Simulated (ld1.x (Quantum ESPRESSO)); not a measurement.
Scattering properties, ultrasoft potential for hafnium (Hf)

| Quantity | Value |
| --- | --- |
| Element | hafnium |
| Generator | ld1.x (Quantum ESPRESSO) 7.5 |
| Type | ultrasoft |
| Functional | LDA (PZ) |
| Relativity | fully relativistic |
| Frozen core | [Kr] 4d10 4f14 |
| Valence charge | 12 |
| Reference configuration | 5s2 5p6 5d2 6s2 6p0 |
| Partial waves | 5s (bound): rcut 1.90, rcutus 2.25 bohr; 6s (bound): rcut 1.90, rcutus 2.25 bohr; 5p (bound): rcut 1.80, rcutus 2.30 bohr; 6p (bound, empty): rcut 1.80, rcutus 2.30 bohr; 5d (bound): rcut 2.45, rcutus 3.15 bohr; 5d channel at 2.7 Ry: rcut 2.45, rcutus 3.15 bohr |
| Local potential | all-electron potential smoothed inside 2.50 bohr (lloc = -1) |
| Core correction | none |
| Augmentation charge | PSQ, radius 2.05 bohr |

Open shells are filled in proportion to 2j + 1 (rel_dist='average').

The phase is arctan(r·u′/u) with u = r·R(r), unwrapped; energies in Ry, scanned from -7 to 5 Ry. A pole is an energy at which the radial function vanishes at the test radius. The pseudo phase is shifted by a multiple of π to meet the all-electron one at the reference energy, and phase errors are pseudo minus all-electron; the curves can meet again beyond the range given. Levels narrower than the energy grid can be missing from the lists of poles. n/a: not evaluated, since a narrow level or a reset projector energy made the automatic matching unsafe.

```tsv
channel	radius (bohr)	reference energy (Ry)	poles, all-electron	poles, pseudo	unbroken range about the reference energy with phases within 0.05 rad	phase error 1 Ry above the reference energy (rad)
s	3.42	-0.39	0.62	0.59, 3.77	n/a	n/a
p1/2	3.42	-0.13	-3.02, 1.43	-3.02, 1.40	below 2.8	-0.002
p3/2	3.42	-0.10	-2.44, 1.74	-2.44, 1.70	below 3.0	-0.002
d3/2	3.42	-0.23	0.04, 3.50	0.03, 3.49	the whole range	-0.008
d5/2	3.42	-0.20	0.10, 3.59	0.10, 3.57	below 1.5	-0.009
```

Phases in the s channel:

| E (Ry) | all-electron | pseudo |
| --- | --- | --- |
| -7.00 | 1.454 | 1.454 |
| -6.74 | 1.452 | 1.452 |
| -6.48 | 1.449 | 1.449 |
| -6.22 | 1.446 | 1.446 |
| -5.96 | 1.443 | 1.443 |
| -5.70 | 1.440 | 1.440 |
| -5.44 | 1.436 | 1.436 |
| -5.18 | 1.431 | 1.431 |
| -4.92 | -1.649 | -1.649 |
| -4.66 | -1.716 | -1.716 |
| -4.40 | -1.722 | -1.722 |
| -4.14 | -1.728 | -1.728 |
| -3.88 | -1.734 | -1.734 |
| -3.62 | -1.742 | -1.742 |
| -3.36 | -1.750 | -1.750 |
| -3.10 | -1.760 | -1.760 |
| -2.84 | -1.771 | -1.772 |
| -2.58 | -1.785 | -1.786 |
| -2.32 | -1.802 | -1.803 |
| -2.06 | -1.825 | -1.825 |
| -1.80 | -1.855 | -1.855 |
| -1.54 | -1.897 | -1.898 |
| -1.28 | -1.965 | -1.966 |
| -1.02 | -2.088 | -2.090 |
| -0.76 | -2.378 | -2.381 |
| -0.50 | -3.239 | -3.240 |
| -0.24 | -4.161 | -4.162 |
| 0.02 | -4.480 | -4.483 |
| 0.28 | -4.616 | -4.620 |
| 0.54 | -4.694 | -4.701 |
| 0.80 | -4.749 | -4.760 |
| 1.06 | -4.794 | -4.813 |
| 1.32 | -4.837 | -4.871 |
| 1.58 | -4.885 | -4.949 |
| 1.84 | -4.943 | -5.088 |
| 2.10 | -5.028 | -5.474 |
| 2.36 | -5.173 | -6.760 |
| 2.62 | -5.486 | -7.457 |
| 2.88 | -6.256 | -7.655 |
| 3.14 | -7.079 | -7.745 |
| 3.40 | -7.422 | -7.800 |
| 3.66 | -7.574 | -7.840 |
| 3.92 | -7.658 | -7.872 |
| 4.18 | -7.711 | -7.902 |
| 4.44 | -7.749 | -7.931 |
| 4.70 | -7.778 | -7.964 |
| 4.96 | -7.801 | -8.002 |

Time and hardware: the run behind this needed 2.6 s of wall time on one thread (processor not recorded).
